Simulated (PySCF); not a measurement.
## Correlation energy of S³⁺ (sulfur, charge +3)

[Ne] 3s2 3p1, 2P determinant. Calculation: PySCF 2.14, in ANO-RCC-VTZP (5s4p2d1f, 34 functions); scalar relativity by spin-free X2C-1e. Frozen: [Ne]; 3 electrons correlated.

```tsv
level	correlation energy (mhartree)
CCSD	-69.95
(T)	-0.96
CCSD(T)	-70.91
CCSDT	-71.29
FCI	-71.29
```

Diagnostics: T1 = 0.010, D1 = 0.0233, largest double amplitude 0.107, weight of the Hartree-Fock determinant in FCI 0.9511 (11774 determinants).

Cost of the coupled-cluster step: about 0.28 core-seconds, for 3 correlated electrons.

Iterations:

```
CC2 = 0
CCSD nocc = (np.int64(2), np.int64(1)), nmo = (29, 29)
frozen orbitals [[0, 1, 2, 3, 4], [0, 1, 2, 3, 4]]
max_cycle = 100
direct = 0
conv_tol = 1e-08
conv_tol_normt = 1e-06
diis_space = 8
diis_start_cycle = 0
Init t2, MP2 energy = -0.0492383026855191
Init E_corr(UCCSD) = -0.0492383026945735
cycle = 1  E_corr(UCCSD) = -0.0625219622134457  dE = -0.0132836595  norm(t1,t2) = 0.0486263
cycle = 2  E_corr(UCCSD) = -0.0669434794310821  dE = -0.00442151722  norm(t1,t2) = 0.0200713
cycle = 3  E_corr(UCCSD) = -0.0699550185699081  dE = -0.00301153914  norm(t1,t2) = 0.00902565
cycle = 4  E_corr(UCCSD) = -0.0699346528363608  dE = 2.03657335e-05  norm(t1,t2) = 0.00101602
cycle = 5  E_corr(UCCSD) = -0.0699530165992238  dE = -1.83637629e-05  norm(t1,t2) = 0.000122857
cycle = 6  E_corr(UCCSD) = -0.069947851602038  dE = 5.16499719e-06  norm(t1,t2) = 1.95267e-05
cycle = 7  E_corr(UCCSD) = -0.0699498598427409  dE = -2.0082407e-06  norm(t1,t2) = 5.51676e-06
cycle = 8  E_corr(UCCSD) = -0.0699492435099102  dE = 6.16332831e-07  norm(t1,t2) = 1.63704e-06
cycle = 9  E_corr(UCCSD) = -0.0699492777763938  dE = -3.42664836e-08  norm(t1,t2) = 1.75946e-07
cycle = 10  E_corr(UCCSD) = -0.0699492854485598  dE = -7.67216599e-09  norm(t1,t2) = 4.19685e-08
UCCSD converged
E(UCCSD) = -396.2338422546945  E_corr = -0.06994928544855977
UCCSD(T) correction = -0.000964686696745727
```
